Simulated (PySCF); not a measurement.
PySCF job for CH3N2S, SMILES [NH]C(N)=S (connectivity only; charge and spin as stated), charge -1, multiplicity 1, HF/def2-TZVPD. The structure is a stationary point at r2SCAN-D4/def2-SVPD. The multiplicity is an assumed one; other spin states were not compared. The isomer is the one that the SMILES or the coordinates give; other isomers of the formula were not compared. Other conformers were not sampled.

```python
import numpy as np
from pyscf import gto, scf, dft, lo
from pyscf.data import radii
from pyscf.prop.polarizability import rks as pol

mol = gto.M(
    atom='''
    N     0.91767148   -1.02184384    0.91548884
    C     0.02434392   -0.32061171    0.28185780
    N    -1.31762343   -0.68199272    0.50603549
    S     0.25977670    1.03459139   -0.80571238
    H     1.83284963   -0.63137700    0.69529350
    H    -1.40798381   -1.64601983    0.81404900
    H    -1.92769305   -0.42553919   -0.25976155
    ''',
    basis='def2-TZVPD',
    charge=-1,
    spin=0,
    max_memory=1600,
    verbose=4,
)
mf = scf.RHF(mol).density_fit(auxbasis='def2-universal-jkfit')
mf.conv_tol = 1e-10
mf.max_cycle = 100
mf.kernel()
mf.analyze()

# [left out here: the lines that compute and print the populations, bond orders and multipoles]
```

It prints:

```
PySCF version 2.14.0

[INPUT] verbose = 4
[INPUT] num. atoms = 7
[INPUT] num. electrons = 40
[INPUT] charge = -1
[INPUT] spin (= nelec alpha-beta = 2S) = 0
[INPUT] symmetry False subgroup None
[INPUT] Mole.unit = angstrom
[INPUT] Symbol           X                Y                Z      unit          X                Y                Z       unit  Magmom
[INPUT]  1 N      0.917671480000  -1.021843840000   0.915488840000 AA    1.734147769524  -1.931004999674   1.730023177696 Bohr   0.0
[INPUT]  2 C      0.024343920000  -0.320611710000   0.281857800000 AA    0.046003341598  -0.605868324228   0.532634048072 Bohr   0.0
[INPUT]  3 N     -1.317623430000  -0.681992720000   0.506035490000 AA   -2.489947418010  -1.288779459747   0.956268485410 Bohr   0.0
[INPUT]  4 S      0.259776700000   1.034591390000  -0.805712380000 AA    0.490906816543   1.955094377933  -1.522575733371 Bohr   0.0
[INPUT]  5 H      1.832849630000  -0.631377000000   0.695293500000 AA    3.463583828210  -1.193129611350   1.313914291190 Bohr   0.0
[INPUT]  6 H     -1.407983810000  -1.646019830000   0.814049000000 AA   -2.660703788722  -3.110526674303   1.538329661976 Bohr   0.0
[INPUT]  7 H     -1.927693050000  -0.425539190000  -0.259761550000 AA   -3.642811916728  -0.804152524369  -0.490878187193 Bohr   0.0

nuclear repulsion = 145.641118929546
number of shells = 70
number of NR pGTOs = 261
number of NR cGTOs = 184
basis = def2-TZVPD
ecp = {}


[settings echo left out]
init E= -546.535991530423
  HOMO = -0.264773311905822  LUMO = 0.051500827495993  gap/eV = 8.60626
cycle= 1 E= -546.045206530082  delta_E= 0.491  |g|= 0.55  |ddm|= 2.07
  HOMO = -0.0657826032665186  LUMO = 0.185757626680249  gap/eV = 6.84476
cycle= 2 E= -546.117988379804  delta_E= -0.0728  |g|= 0.326  |ddm|= 0.952
  HOMO = -0.108395576761126  LUMO = 0.178257821413046  gap/eV = 7.80024
cycle= 3 E= -546.140580987217  delta_E= -0.0226  |g|= 0.0652  |ddm|= 0.293
  HOMO = -0.126201988647162  LUMO = 0.176954683322989  gap/eV = 8.24931
cycle= 4 E= -546.142371296246  delta_E= -0.00179  |g|= 0.0252  |ddm|= 0.109
  HOMO = -0.121367312503589  LUMO = 0.177297202381946  gap/eV = 8.12708
cycle= 5 E= -546.142668279794  delta_E= -0.000297  |g|= 0.00781  |ddm|= 0.0409
  HOMO = -0.12168595158878  LUMO = 0.17725332532359  gap/eV = 8.13455
cycle= 6 E= -546.14272266527  delta_E= -5.44e-05  |g|= 0.00354  |ddm|= 0.0178
  HOMO = -0.121909819720431  LUMO = 0.177296864301983  gap/eV = 8.14183
cycle= 7 E= -546.142733085755  delta_E= -1.04e-05  |g|= 0.0014  |ddm|= 0.0111
  HOMO = -0.121825208284015  LUMO = 0.177280879865969  gap/eV = 8.13909
cycle= 8 E= -546.142734683581  delta_E= -1.6e-06  |g|= 0.000497  |ddm|= 0.00376
  HOMO = -0.121835415389773  LUMO = 0.177296207328285  gap/eV = 8.13979
cycle= 9 E= -546.142734892734  delta_E= -2.09e-07  |g|= 0.000126  |ddm|= 0.0021
  HOMO = -0.12183483603595  LUMO = 0.177298361272137  gap/eV = 8.13983
cycle= 10 E= -546.142734910629  delta_E= -1.79e-08  |g|= 4.52e-05  |ddm|= 0.000562
  HOMO = -0.121829689391564  LUMO = 0.177300109570434  gap/eV = 8.13974
cycle= 11 E= -546.142734911975  delta_E= -1.35e-09  |g|= 1.63e-05  |ddm|= 0.000146
  HOMO = -0.121827383068829  LUMO = 0.177300627409379  gap/eV = 8.13969
cycle= 12 E= -546.142734912164  delta_E= -1.89e-10  |g|= 5.29e-06  |ddm|= 5.44e-05
  HOMO = -0.121827430843439  LUMO = 0.177300618194681  gap/eV = 8.13969
cycle= 13 E= -546.142734912183  delta_E= -1.89e-11  |g|= 1.79e-06  |ddm|= 2.22e-05
  HOMO = -0.12182717299235  LUMO = 0.177300662931015  gap/eV = 8.13968
Extra cycle  E= -546.142734912186  delta_E= -2.61e-12  |g|= 9.63e-07  |ddm|= 5.53e-06
converged SCF energy = -546.142734912186
**** SCF Summaries ****
Total Energy =                        -546.142734912185688
Nuclear Repulsion Energy =             145.641118929546252
One-electron Energy =                -1049.436262853242170
Two-electron Energy =                  357.652409011510258
Two-electron Coulomb Energy =          402.356375402173342
DFT Exchange-Correlation Energy =      -44.703966390663084
HOMO-LUMO gap [eV] =                     8.139683012637892
**** MO energy ****
MO #1   energy= -91.6938160874939  occ= 2
MO #2   energy= -15.397652490848   occ= 2
MO #3   energy= -15.3352700716785  occ= 2
MO #4   energy= -11.1470876909013  occ= 2
MO #5   energy= -8.69864004373138  occ= 2
MO #6   energy= -6.38053389603727  occ= 2
MO #7   energy= -6.37893079998372  occ= 2
MO #8   energy= -6.37882786464688  occ= 2
MO #9   energy= -1.06974900309012  occ= 2
MO #10  energy= -0.948468665935323 occ= 2
MO #11  energy= -0.732421627736358 occ= 2
MO #12  energy= -0.581357417655568 occ= 2
MO #13  energy= -0.511880851832338 occ= 2
MO #14  energy= -0.422997516888266 occ= 2
MO #15  energy= -0.354777790436516 occ= 2
MO #16  energy= -0.351192818980906 occ= 2
MO #17  energy= -0.228329145008292 occ= 2
MO #18  energy= -0.204816558722406 occ= 2
MO #19  energy= -0.127143703713285 occ= 2
MO #20  energy= -0.12182717299235  occ= 2
MO #21  energy= 0.177300662931015  occ= 0
[...]
pop of  0 N 2py           1.50997
pop of  0 N 2pz           1.47129
pop of  0 N 3px           0.00315
pop of  0 N 3py           0.01096
pop of  0 N 3pz           0.01110
pop of  0 N 4px           0.00051
pop of  0 N 4py           0.00041
pop of  0 N 4pz           0.00025
pop of  0 N 3dxy          0.00310
pop of  0 N 3dyz          0.00335
pop of  0 N 3dz^2         0.00292
pop of  0 N 3dxz          0.00205
pop of  0 N 3dx2-y2       0.00133
pop of  0 N 4dxy          0.00026
pop of  0 N 4dyz          0.00025
pop of  0 N 4dz^2         0.00026
pop of  0 N 4dxz          0.00035
pop of  0 N 4dx2-y2       0.00061
pop of  0 N 5dxy          0.00077
pop of  0 N 5dyz          0.00034
pop of  0 N 5dz^2         0.00101
pop of  0 N 5dxz          0.00071
pop of  0 N 5dx2-y2       0.00103
pop of  0 N 4f-3          0.00053
pop of  0 N 4f-2          0.00014
pop of  0 N 4f-1          0.00009
pop of  0 N 4f+0          0.00027
pop of  0 N 4f+1          0.00021
pop of  0 N 4f+2          0.00015
pop of  0 N 4f+3          0.00017
pop of  1 C 1s            1.99999
pop of  1 C 2s            0.98477
pop of  1 C 3s            0.00526
pop of  1 C 4s            0.00178
pop of  1 C 5s            0.00082
pop of  1 C 6s            0.00040
pop of  1 C 2px           0.88587
pop of  1 C 2py           0.92933
pop of  1 C 2pz           0.87956
pop of  1 C 3px           0.00495
pop of  1 C 3py           0.00444
pop of  1 C 3pz           0.00336
pop of  1 C 4px           0.00108
pop of  1 C 4py           0.00224
pop of  1 C 4pz           0.00150
pop of  1 C 3dxy          0.00580
pop of  1 C 3dyz          0.00395
pop of  1 C 3dz^2         0.00692
pop of  1 C 3dxz          0.00635
pop of  1 C 3dx2-y2       0.00534
pop of  1 C 4dxy          0.00131
pop of  1 C 4dyz          0.00034
pop of  1 C 4dz^2         0.00128
pop of  1 C 4dxz          0.00156
pop of  1 C 4dx2-y2       0.00081
pop of  1 C 5dxy          0.00213
pop of  1 C 5dyz          0.00081
pop of  1 C 5dz^2         0.00260
pop of  1 C 5dxz          0.00254
pop of  1 C 5dx2-y2       0.00139
pop of  1 C 4f-3          0.00048
pop of  1 C 4f-2          0.00054
pop of  1 C 4f-1          0.00061
pop of  1 C 4f+0          0.00041
pop of  1 C 4f+1          0.00024
pop of  1 C 4f+2          0.00091
pop of  1 C 4f+3          0.00028
pop of  2 N 1s            1.99999
pop of  2 N 2s            1.30874
pop of  2 N 3s            0.00363
pop of  2 N 4s            0.00219
pop of  2 N 5s            0.00067
pop of  2 N 6s            0.00023
pop of  2 N 2px           1.22493
pop of  2 N 2py           1.37230
pop of  2 N 2pz           1.54166
pop of  2 N 3px           0.00343
pop of  2 N 3py           0.00601
pop of  2 N 3pz           0.00965
pop of  2 N 4px           0.00084
pop of  2 N 4py           0.00091
pop of  2 N 4pz           0.00068
pop of  2 N 3dxy          0.00055
pop of  2 N 3dyz          0.00140
pop of  2 N 3dz^2         0.00242
pop of  2 N 3dxz          0.00231
pop of  2 N 3dx2-y2       0.00343
pop of  2 N 4dxy          0.00069
pop of  2 N 4dyz          0.00045
pop of  2 N 4dz^2         0.00039
pop of  2 N 4dxz          0.00084
pop of  2 N 4dx2-y2       0.00076
pop of  2 N 5dxy          0.00100
pop of  2 N 5dyz          0.00034
pop of  2 N 5dz^2         0.00061
pop of  2 N 5dxz          0.00175
pop of  2 N 5dx2-y2       0.00073
pop of  2 N 4f-3          0.00050
pop of  2 N 4f-2          0.00016
pop of  2 N 4f-1          0.00025
pop of  2 N 4f+0          0.00013
pop of  2 N 4f+1          0.00043
pop of  2 N 4f+2          0.00053
pop of  2 N 4f+3          0.00021
pop of  3 S 1s            2.00000
pop of  3 S 2s            1.99995
pop of  3 S 3s            1.81889
pop of  3 S 4s            0.00891
pop of  3 S 5s            0.00026
pop of  3 S 6s            0.00025
pop of  3 S 2px           2.00000
pop of  3 S 2py           1.99998
pop of  3 S 2pz           1.99998
pop of  3 S 3px           1.91812
pop of  3 S 3py           1.37533
pop of  3 S 3pz           1.52888
pop of  3 S 4px           0.01671
pop of  3 S 4py           0.00656
pop of  3 S 4pz           0.00835
pop of  3 S 5px           0.00043
pop of  3 S 5py           0.00104
pop of  3 S 5pz           0.00073
pop of  3 S 6px           0.00009
pop of  3 S 6py           0.00043
pop of  3 S 6pz           0.00033
pop of  3 S 7px           0.00004
pop of  3 S 7py           0.00013
pop of  3 S 7pz           0.00010
pop of  3 S 3dxy          0.00109
pop of  3 S 3dyz          0.01014
pop of  3 S 3dz^2         0.00140
pop of  3 S 3dxz          0.00085
pop of  3 S 3dx2-y2       0.00479
pop of  3 S 4dxy          0.00095
pop of  3 S 4dyz          0.00021
pop of  3 S 4dz^2         0.00068
pop of  3 S 4dxz          0.00097
pop of  3 S 4dx2-y2       0.00040
pop of  3 S 5dxy          0.00094
pop of  3 S 5dyz          0.00073
pop of  3 S 5dz^2         0.00169
pop of  3 S 5dxz          0.00081
pop of  3 S 5dx2-y2       0.00078
pop of  3 S 4f-3          0.00019
pop of  3 S 4f-2          0.00025
pop of  3 S 4f-1          0.00039
pop of  3 S 4f+0          0.00015
pop of  3 S 4f+1          0.00009
pop of  3 S 4f+2          0.00036
pop of  3 S 4f+3          0.00020
pop of  4 H 1s            0.79057
pop of  4 H 2s            0.00776
pop of  4 H 3s            0.00295
pop of  4 H 2px           0.00144
pop of  4 H 2py           0.00347
pop of  4 H 2pz           0.00377
pop of  4 H 3px           0.00099
pop of  4 H 3py           0.00275
pop of  4 H 3pz           0.00221
pop of  5 H 1s            0.77563
pop of  5 H 2s            0.00605
pop of  5 H 3s            0.00317
pop of  5 H 2px           0.00126
pop of  5 H 2py           0.00229
pop of  5 H 2pz           0.00338
pop of  5 H 3px           0.00180
pop of  5 H 3py           0.00101
pop of  5 H 3pz           0.00133
pop of  6 H 1s            0.76198
pop of  6 H 2s            0.00563
pop of  6 H 3s            0.00331
pop of  6 H 2px           0.00138
pop of  6 H 2py           0.00267
pop of  6 H 2pz           0.00338
pop of  6 H 3px           0.00045
pop of  6 H 3py           0.00170
pop of  6 H 3pz           0.00198
 [note: PySCF takes these on meta-Lowdin orbitals]
 ** Mulliken atomic charges  **
charge of    0N =     -0.64447
charge of    1C =      0.24806
charge of    2N =     -0.49576
charge of    3S =     -0.71354
charge of    4H =      0.18409
charge of    5H =      0.20409
charge of    6H =      0.21752

WARN: System has nonzero charge -1; the dipole moment is origin-dependent.
Location of origin: [0. 0. 0.]

Dipole moment(X, Y, Z, Debye): -2.17946, -2.13218,  0.20146
Mulliken charges [-0.767   0.4182 -0.4409 -0.8073  0.1811  0.2267  0.1892] spin [0. 0. 0. 0. 0. 0. 0.]
lowdin charges [-0.0865 -1.0924 -0.0554  0.1655 -0.0208  0.0593  0.0304] spin [0. 0. 0. 0. 0. 0. 0.]
meta_lowdin charges [-0.6445  0.2481 -0.4958 -0.7135  0.1841  0.2041  0.2175] spin [0. 0. 0. 0. 0. 0. 0.]
IAO charges [-0.7193  0.2691 -0.5868 -0.6926  0.2279  0.2436  0.2581] spin [0. 0. 0. 0. 0. 0. 0.]
bond order N1-C2: Mayer 1.537, Wiberg (Lowdin) 2.344
bond order N1-N3: Mayer -0.015, Wiberg (Lowdin) 0.403
bond order C2-N3: Mayer 1.153, Wiberg (Lowdin) 1.698
bond order N1-S4: Mayer 0.137, Wiberg (Lowdin) 0.361
bond order C2-S4: Mayer 1.132, Wiberg (Lowdin) 2.281
bond order N3-S4: Mayer 0.016, Wiberg (Lowdin) 0.341
bond order N1-H5: Mayer 0.831, Wiberg (Lowdin) 1.079
bond order C2-H5: Mayer 0.085, Wiberg (Lowdin) 0.305
bond order S4-H5: Mayer 0.043, Wiberg (Lowdin) 0.104
bond order C2-H6: Mayer 0.029, Wiberg (Lowdin) 0.184
bond order N3-H6: Mayer 0.928, Wiberg (Lowdin) 0.999
bond order C2-H7: Mayer 0.027, Wiberg (Lowdin) 0.198
bond order N3-H7: Mayer 0.952, Wiberg (Lowdin) 1.006
bond order S4-H7: Mayer 0.038, Wiberg (Lowdin) 0.117
bond order H6-H7: Mayer 0.001, Wiberg (Lowdin) 0.106
dipole / D [-2.1795 -2.1322  0.2015] traceless quadrupole (Buckingham) / D A [[ 7.5329  4.6202  1.0327]
 [ 4.6202 -3.5019  8.0871]
 [ 1.0327  8.0871 -4.031 ]]
ESP charges [-0.9749  0.7281 -0.8315 -0.8907  0.3322  0.3382  0.2986]
Isotropic polarizability 64.9849398754
Polarizability anisotropy 6.07874551425
```

The run converged. The polarizabilities are in bohr³. The anisotropy that PySCF prints is formed from the diagonal elements of the tensor alone, so it depends on how the molecule is oriented. Here the off-diagonal elements are large (yz = −12.24 bohr³), and the true, rotation-invariant anisotropy is much larger than the printed 6.08.
